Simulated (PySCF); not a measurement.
TiCp*Br3, C10H15Br3Ti (singlet state).
Structure used (PBE0-D3(BJ)/def2-SVP), in Å, numbered top down from 1:
```
atom  x, y, z in Å
Ti1    0.1001    0.0055   -1.6694
C2    -1.4791   -2.2703    0.3999
C3    -0.6734   -1.0224    0.2916
C4     0.7476   -0.9369    0.3550
C5     1.6800   -2.1009    0.3837
C6     1.1048    0.4440    0.4003
C7     2.4710    1.0050    0.6007
C8    -0.0934    1.2102    0.3242
C9    -0.1680    2.6961    0.4179
C10   -1.1925    0.3032    0.2411
C11   -2.6377    0.6591    0.1438
H12   -1.6674   -2.4913    1.4641
H13   -0.9602   -3.1316   -0.0400
H14   -2.4490   -2.1740   -0.1049
H15    2.6877   -1.8147    0.0565
H16    1.3315   -2.9033   -0.2823
H17    1.7530   -2.5180    1.4017
H18    2.6135    1.9374    0.0377
H19    2.6286    1.2268    1.6695
H20    3.2497    0.3030    0.2783
H21    0.6508    3.1792   -0.1328
H22   -0.0942    3.0078    1.4732
H23   -1.1118    3.0814    0.0128
H24   -2.7738    1.6744   -0.2500
H25   -3.1189    0.6057    1.1343
H26   -3.1725   -0.0293   -0.5261
Br27   2.3011   -0.0061   -2.5527
Br28  -0.9244    1.8520   -2.7455
Br29  -0.9226   -1.8344   -2.7522
```

Computed, not measured: PySCF, PBE0-D3(BJ)/def2-SVP geometry optimisation, gas phase.

(1) Which atoms are bound to Ti1, and at what distances?

(2) List the angles at Ti1, the widest 15.

(3) Describe the arrangement about Ti1 in numbers.

(4) What are the other bond lengths?

(5) Give some angles away from the centre.

Answers

(1) 8 atoms: C4 2.325 Å, C10 2.326 Å, C8 2.337 Å, C6 2.342 Å, C3 2.345 Å, Br29 2.367 Å, Br28 2.370 Å, Br27 2.372 Å. The nearest atom not counted as bound is C5, at 3.34 Å (others tie with it).

(2) 
```csv
angle,degrees,distance of the outer atoms (Å)
C4–Ti1–Br28,146.3,4.49
C10–Ti1–Br27,145.3,4.48
C8–Ti1–Br29,139.0,4.41
C6–Ti1–Br29,137.3,4.39
C3–Ti1–Br27,128.0,4.24
C3–Ti1–Br28,125.3,4.19
C6–Ti1–Br28,116.2,4.00
C8–Ti1–Br27,113.4,3.94
Br27–Ti1–Br28,103.6,3.73
C10–Ti1–Br29,103.6,3.69
Br27–Ti1–Br29,103.1,3.71
Br28–Ti1–Br29,102.2,3.69
C4–Ti1–Br29,101.7,3.64
C4–Ti1–Br27,93.7,3.43
C10–Ti1–Br28,91.9,3.37
```

(3) Angles from 35.4° to 146.3°. Some of the bound atoms are bonded to each other. The Ti–C distances aren't all alike: 2.325 to 2.345 Å.

(4) C2–C3 and 4 like bonds 1.491 Å; C3–C4 and 4 like bonds 1.426 Å. (A selection.)

(5) Ti1–C3–C2 127.3°, Ti1–C3–C4 71.5°, C2–C3–C4 125.9°, C4–C3–C10 108.0°, Ti1–C4–C3 73.0°, Ti1–C4–C5 120.5°, C5–C4–C6 126.7°, Ti1–C6–C7 125.6°, Ti1–C10–C11 121.0°.

Point group: near Cs, missed by 0.18 Å at most; the miss may be what the optimiser left on a soft mode. Charge 0, singlet. Stationary, but not proved a minimum.

Time: 11 min wall, 24 min CPU; peak memory 4.4 GiB. Hardware: 2 threads, Intel Xeon 6975P-C (x86_64), on a shared host. This is the geometry optimisation.
